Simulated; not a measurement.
Correlation energies from several functionals, in hartree. Species: S+ [Ne] 3s2 3p3; Cs+ [Xe]; Bi [Hg] 6p3; As [Ar] 3d10 4s2 4p3. All-electron calculation, non-relativistic Kohn-Sham, exchange-only B88, spin-polarised, spherical densities, point nucleus. Program: a radial shooting solver on a logarithmic mesh with Libxc functionals. Every spin shell is full or empty, so the densities are truly spherical. Functionals are evaluated on that one density, not self-consistently.

| functional | S+ | Cs+ | Bi | As |
|---|---|---|---|---|
| PW92 | -1.1561 | -5.2389 | -8.6250 | -2.9252 |
| VWN5 | -1.1622 | -5.2612 | -8.6602 | -2.9393 |
| PZ | -1.1507 | -5.2397 | -8.6312 | -2.9197 |
| PBE | -0.54019 | -2.9468 | -5.0884 | -1.5559 |
| PW91 | -0.59523 | -3.1817 | -5.4574 | -1.6896 |
| OP (B88) | -0.56284 | -2.6939 | -4.3834 | -1.4950 |
| revTPSS | -0.56037 | -2.9833 | -5.1275 | -1.5836 |
| r2SCAN | -0.54425 | -2.9554 | -5.1383 | -1.5793 |

Run times: 4 timed runs behind this took 0.2 to 0.47 s of wall time each, on one thread (processor not recorded).
